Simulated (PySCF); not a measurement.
Isomers of C6H10FPS, mass 164.022 u with the commonest isotopes. Method used: PBE0/pcSseg-1 in PySCF (dipole) on a GFN2-xTB geometry, gas phase. One conformer each, none proved a minimum here; rigid rotors.

Question: Order these by rotational constant A, smallest first.
A. `[CH3:1][C:2]1=[C:3]([F:4])[CH2:5][P@:6]([CH3:7])(=[S:8])[CH2:9]1` with C2–C3–C5–P6 -16°, C3–C5–P6–C7 -84°, C5–P6–C9–C2 -22°, C1–C2–C9–P6 -164°
B. `[CH3:1][CH2:2][P@@:3]1(=[S:4])[CH:5]=[C:6]([F:7])[CH2:8][CH2:9]1` with C1–C2–P3–S4 180°, C2–P3–C5–C6 105°, C5–C6–C8–C9 13°, C6–C8–C9–P3 -14°, C2–P3–C9–C8 -97°
C. `[CH3:1][CH2:2][C:3]1=[C:4]([F:5])[CH2:6][P@H:7](=[S:8])[CH2:9]1` with C1–C2–C3–C4 114°, C3–C4–C6–P7 -17°, C4–C6–P7–S8 151°, C6–P7–C9–C3 -24°, C2–C3–C9–P7 -163°

Answer: B (1571 MHz), C (2089 MHz), A (2142 MHz).

Question: Order these by rotational constant B, smallest first.
A. `[CH3:1][C:2]1=[C:3]([F:4])[CH2:5][P@:6]([CH3:7])(=[S:8])[CH2:9]1` with C2–C3–C5–P6 -16°, C3–C5–P6–C7 -84°, C5–P6–C9–C2 -22°, C1–C2–C9–P6 -164°
B. `[CH3:1][CH2:2][P@@:3]1(=[S:4])[CH:5]=[C:6]([F:7])[CH2:8][CH2:9]1` with C1–C2–P3–S4 180°, C2–P3–C5–C6 105°, C5–C6–C8–C9 13°, C6–C8–C9–P3 -14°, C2–P3–C9–C8 -97°
C. `[CH3:1][CH2:2][C:3]1=[C:4]([F:5])[CH2:6][P@H:7](=[S:8])[CH2:9]1` with C1–C2–C3–C4 114°, C3–C4–C6–P7 -17°, C4–C6–P7–S8 151°, C6–P7–C9–C3 -24°, C2–C3–C9–P7 -163°

Answer: C (678.8 MHz), A (736.8 MHz), B (898.0 MHz).

Question: Order these by out-of-plane moment Σ m c² = (Ia + Ib − Ic)/2, smallest first.
A. `[CH3:1][CH2:2][C:3]1=[C:4]([F:5])[CH2:6][P@H:7](=[S:8])[CH2:9]1` with C1–C2–C3–C4 114°, C3–C4–C6–P7 -17°, C4–C6–P7–S8 151°, C6–P7–C9–C3 -24°, C2–C3–C9–P7 -163°
B. `[CH3:1][C:2]1=[C:3]([F:4])[CH2:5][P@:6]([CH3:7])(=[S:8])[CH2:9]1` with C2–C3–C5–P6 -16°, C3–C5–P6–C7 -84°, C5–P6–C9–C2 -22°, C1–C2–C9–P6 -164°
C. `[CH3:1][CH2:2][P@@:3]1(=[S:4])[CH:5]=[C:6]([F:7])[CH2:8][CH2:9]1` with C1–C2–P3–S4 180°, C2–P3–C5–C6 105°, C5–C6–C8–C9 13°, C6–C8–C9–P3 -14°, C2–P3–C9–C8 -97°

Answer: A (30.47 u·Å²), B (88.83 u·Å²), C (95.45 u·Å²).

```csv
SMILES,point group,Ia (u·Å²),Ib (u·Å²),Ic (u·Å²),κ,μa (D),μb (D),μc (D)
CC[P@@]1(=S)C=C(F)CC1,C1,321.69,562.76,693.55,-0.60,2.90,3.51,1.44
CCC1=C(F)C[P@H](=S)C1,C1,241.94,744.47,925.48,-0.83,3.48,0.27,1.07
CC1=C(F)C[P@](C)(=S)C1,C1,235.91,685.94,744.19,-0.92,3.12,1.08,2.02
```

Cost: 3 timed runs behind this (PBE0/pcSseg-1 NMR shielding; inputs of 19 atoms) took 36 s to 2.2 min of wall time each, on one thread (processor not recorded).
